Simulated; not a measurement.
The numbers below are computed, except where a source is named.
Cn, 112 electrons, occupied as [Rn] 5f14 6d10 7s2 (a chosen configuration; the ground configuration is not known).

Code: a radial shooting solver on a logarithmic mesh with Libxc functionals. Model: scalar-relativistic Kohn-Sham, PBE, spin-polarised, spherical densities, finite nucleus; Fermi nuclear charge, rms radius 6.07 fm (estimated from 0.836 A^(1/3) + 0.57 fm).

Energy parts (eV):
total: -1276460.92
kinetic: 1689040.38
electron-nucleus: -3401902.01
Hartree: 454977.75
exchange-correlation: -18577.04

Orbitals (lengths in bohr, moments of r in powers of bohr; r(max) is where P^2 peaks; r(90%) holds 90 % of the orbital's charge):
| orbital | occ. | eigenvalue (eV) | <r> | <r^2> | r(max) | r(90%) |
|---|---|---|---|---|---|---|
| 1s | 2 | -192146.8 | 0.009809 | 0.0001407 | 0.005271 | 0.0187 |
| 2s | 2 | -39109.15 | 0.04119 | 0.002044 | 0.03430 | 0.0652 |
| 2p | 6 | -29387.67 | 0.04156 | 0.002131 | 0.03185 | 0.0684 |
| 3s | 2 | -10474.38 | 0.1076 | 0.01331 | 0.09934 | 0.159 |
| 3p | 6 | -7880.917 | 0.1173 | 0.01600 | 0.1079 | 0.176 |
| 3d | 10 | -6304.534 | 0.1083 | 0.01369 | 0.08951 | 0.167 |
| 4s | 2 | -2984.879 | 0.2295 | 0.05948 | 0.2203 | 0.328 |
| 4p | 6 | -2145.792 | 0.2577 | 0.07541 | 0.2467 | 0.371 |
| 4d | 10 | -1546.063 | 0.2662 | 0.08139 | 0.2495 | 0.392 |
| 4f | 14 | -989.2375 | 0.2527 | 0.07360 | 0.2103 | 0.384 |
| 5s | 2 | -768.8432 | 0.4531 | 0.2296 | 0.4391 | 0.637 |
| 5p | 6 | -489.9152 | 0.5246 | 0.3087 | 0.5034 | 0.742 |
| 5d | 10 | -271.8617 | 0.5921 | 0.3968 | 0.5537 | 0.852 |
| 6s | 2 | -135.6070 | 0.9272 | 0.9576 | 0.8714 | 1.30 |
| 5f | 14 | -72.5490 | 0.7094 | 0.5852 | 0.6125 | 1.07 |
| 6p | 6 | -61.1405 | 1.166 | 1.525 | 1.061 | 1.66 |
| 7s | 2 | -9.2657 | 2.460 | 6.890 | 2.070 | 3.63 |
| 6d | 10 | -8.0898 | 1.752 | 3.611 | 1.391 | 2.69 |

The highest occupied level is 6d at -8.090 eV. The electron density at the nucleus is 4.054e+07 e/bohr^3 (large components only). The density falls to 0.001 e/bohr^3 at r = 4.30 bohr.

Run time: the calculation behind this took 0.51 s of wall time on one thread (processor not recorded).
